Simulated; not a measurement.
Consider the formal exchange of groups at a Ga–Cl bond: `C[CH2][Ga]([Cl])[Cl]` + `CC(C)I` → `C[CH2][Ga]([CH3])[Cl]` + `CC(Cl)I`.

Computed with an electronic-structure code on PBE0-D4/def2-TZVP structures; ΔE is electronic, products minus reactants. CCSD(T)/CBS is the MP2 limit (def2-TZVPP, def2-QZVPP) plus CCSD(T) − MP2 in def2-TZVPP, frozen cores. Functionals use def2-TZVPP. def2 core potentials past Kr. For Ga, I outer-core shells are correlated without core-valence functions, which leaves a few kJ/mol of doubt a bond. Scalar relativity is left out up to krypton. One conformer a species, not always the lowest.

`C[CH2][Ga]([Cl])[Cl]`:

Cartesian coordinates in Å:
```
C 1.179 0.441 -0.543
C -0.339 0.341 -0.527
Ga -1.065 -0.713 0.952
Cl 0.183 -1.646 2.422
Cl -3.158 -1.041 1.252
H 1.565 0.906 0.366
H 1.521 1.041 -1.391
H 1.650 -0.542 -0.624
H -0.726 -0.113 -1.445
H -0.810 1.327 -0.461
```

`CC(C)I`:

Z-matrix (Å, degrees):
```
C
C 1 1.510
H 1 1.090 2 111.9
H 1 1.092 2 111.1 3 121.3
H 1 1.096 2 109.1 3 -119.8
C 2 1.510 1 113.5 3 179.7
I 2 2.172 1 109.5 3 -57.7
H 2 1.090 1 110.8 3 54.2
H 6 1.090 2 111.9 1 -179.7
H 6 1.092 2 111.1 1 59.0
H 6 1.096 2 109.1 1 -59.9
```

`C[CH2][Ga]([CH3])[Cl]`:

Z-matrix (Å, degrees):
```
C
C 1 1.524
H 1 1.093 2 111.9
H 1 1.094 2 111.6 3 -120.0
H 1 1.093 2 111.9 3 120.0
Ga 2 1.965 1 115.3 3 -60.0
H 2 1.095 1 111.2 3 178.4
H 2 1.095 1 111.2 3 61.5
Cl 6 2.174 2 114.0 1 180.0
C 6 1.957 2 132.1 1 -0.1
H 10 1.091 6 112.3 2 1.4
H 10 1.093 6 109.4 2 -119.8
H 10 1.092 6 109.5 2 122.7
```

`CC(Cl)I`:

```xyz
8

C     0.355    0.757    0.129
C    -0.428   -0.504   -0.114
Cl   -0.961   -1.233    1.406
I     0.720   -1.907   -1.282
H     1.256    0.551    0.708
H     0.642    1.208   -0.822
H    -0.264    1.465    0.686
H    -1.320   -0.337   -0.710
```

| level | ΔE (kJ/mol) |
| --- | --- |
| CAM-B3LYP-D4 | 165.8 |
| PBE-QIDH | 170.2 |
| BHLYP | 174.8 |
| LC-ωPBE | 163.1 |

Task: What does CCSD(T)/CBS give? (An estimate is asked.)

Result: The calculation gave: +162.6 kJ/mol. The listed levels differ from it by 3.2, 7.6, 12.2, 0.5 kJ/mol.

Task: What do rigid-rotor, harmonic-oscillator terms from PBE0-D4/def2-TZVP frequencies (298.15 K, 1 bar) make of the CCSD(T)/CBS value? (Best estimate.)

Result: Computed: ΔZPE = -8.1 kJ/mol, ΔH = +155.9 kJ/mol, ΔS = 15 J/(mol·K), ΔG = +151.4 kJ/mol. Modes under 50 cm⁻¹ make the entropy rough.

Largest T1 diagnostic among the species: 0.011.

From BLYP to BHLYP (50 % exact exchange), in def2-TZVPP and without D4, ΔE moves by +19.4 kJ/mol. Leaving LDA and LC-ωPBE aside and taking each functional with its dispersion term where it has one, the values, not all of them listed here, spread over 20.3 kJ/mol, from revPBE-D4 to BHLYP-D4. In def2-TZVPP, CCSD(T) changes the Hartree–Fock value by −23.2 kJ/mol (the triples alone add −2.9 kJ/mol) and MP2 changes it by −23.3 kJ/mol.

CCSD(T)/CBS has its own doubt, a few kJ/mol and more with outer-core shells, so smaller differences from it don't rank the levels.

Wall times of runs on species here (8 to 13 atoms): revPBE-D4/def2-TZVPP single point (4 runs), 1.6 to 10 s each on 2 to 4 threads, plus one NVIDIA H100 GPU for one of the runs; LC-wPBE/def2-TZVPP single point (3 runs), 2.1 to 9.5 s each on 2 to 4 threads, plus one NVIDIA H100 GPU for one of the runs; BHLYP-D4/def2-TZVPP single point (4 runs), 3.2 to 13 s each on 2 to 4 threads, plus one NVIDIA H100 GPU for one of the runs; B3LYP-D4/def2-TZVPP single point (4 runs), 3.6 to 16 s each on 2 to 4 threads, plus one NVIDIA H100 GPU for one of the runs; PBE0-D4/def2-TZVP relaxation (4 runs), 19 to 71 s each on 2 to 4 threads, plus one NVIDIA H100 GPU for one of the runs; PBE0-D4/def2-TZVP vibrational analysis (4 runs), 94 s to 3.9 min each on 2 to 4 threads, plus one NVIDIA H100 GPU for one of the runs. They ran on various AMD EPYC and Arm Neoverse processors (where recorded). Some hosts and some GPUs were shared, so the times are rough. The program was a development build.
